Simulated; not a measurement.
The numbers below are computed, except where a source is named.
The tantalum ion Ta4+, 69 electrons, occupied as [Xe] 4f14 5d1 (the NIST ground configuration). Level of theory: Dirac Kohn-Sham, BLYP, spin-unpolarised, spherical densities, finite nucleus; open shells fill j = l - 1/2 first; Fermi nuclear charge, rms radius 5.3507 fm (a radial shooting solver on a logarithmic mesh with Libxc functionals).

Unscreened Slater integrals over Kohn-Sham orbitals (hartree). Large and small components are both included. Empty in this configuration: 5d5/2.

integral            value
F0(5d3/2,5d3/2)   0.52269
F2(5d3/2,5d3/2)   0.27581
F0(5d3/2,4f7/2)   0.66552
F2(5d3/2,4f7/2)   0.16481
G3(5d3/2,4f7/2)  0.059128
G5(5d3/2,4f7/2)  0.045669
F0(5d3/2,4f5/2)   0.66666
F2(5d3/2,4f5/2)   0.16238
G1(5d3/2,4f5/2)  0.067000
G3(5d3/2,4f5/2)  0.057282
F0(5d3/2,5p3/2)   0.58889
F2(5d3/2,5p3/2)   0.29609
G1(5d3/2,5p3/2)   0.35982
G3(5d3/2,5p3/2)   0.22274
F0(5d3/2,5d5/2)   0.51677
F2(5d3/2,5d5/2)   0.27271
G2(5d3/2,5d5/2)   0.27249
G4(5d3/2,5d5/2)   0.18118
F0(4f7/2,4f7/2)    1.4459
F2(4f7/2,4f7/2)   0.69233
F4(4f7/2,4f7/2)   0.43538
F6(4f7/2,4f7/2)   0.31350
F0(4f7/2,4f5/2)    1.4571
F2(4f7/2,4f5/2)   0.69796
F4(4f7/2,4f5/2)   0.43898
G2(4f7/2,4f5/2)   0.69543
G4(4f7/2,4f5/2)   0.43747
G6(4f7/2,4f5/2)   0.31506
F0(4f7/2,5p3/2)   0.84849
F2(4f7/2,5p3/2)   0.27239
G2(4f7/2,5p3/2)   0.12378
G4(4f7/2,5p3/2)  0.099026
F0(4f7/2,5d5/2)   0.65194
F2(4f7/2,5d5/2)   0.15756
F4(4f7/2,5d5/2)  0.075422
G1(4f7/2,5d5/2)  0.064643
G3(4f7/2,5d5/2)  0.055387
G5(4f7/2,5d5/2)  0.042918
F0(4f5/2,4f5/2)    1.4686
F2(4f5/2,4f5/2)   0.70383
F4(4f5/2,4f5/2)   0.44277
F0(4f5/2,5p3/2)   0.85071
F2(4f5/2,5p3/2)   0.26944
G2(4f5/2,5p3/2)   0.11989
G4(4f5/2,5p3/2)  0.096382
F0(4f5/2,5d5/2)   0.65301
F2(4f5/2,5d5/2)   0.15520
F4(4f5/2,5d5/2)  0.073771
G1(4f5/2,5d5/2)  0.061890
G3(4f5/2,5d5/2)  0.053535
G5(4f5/2,5d5/2)  0.041593
F0(5p3/2,5p3/2)   0.69595
F2(5p3/2,5p3/2)   0.37633
F0(5p3/2,5d5/2)   0.57985
F2(5p3/2,5d5/2)   0.28838
G1(5p3/2,5d5/2)   0.34548
G3(5p3/2,5d5/2)   0.21396
F0(5d5/2,5d5/2)   0.51110
F2(5d5/2,5d5/2)   0.27000
F4(5d5/2,5d5/2)   0.17954

Run time: the calculation behind this took 0.2 s on one thread (processor not recorded).
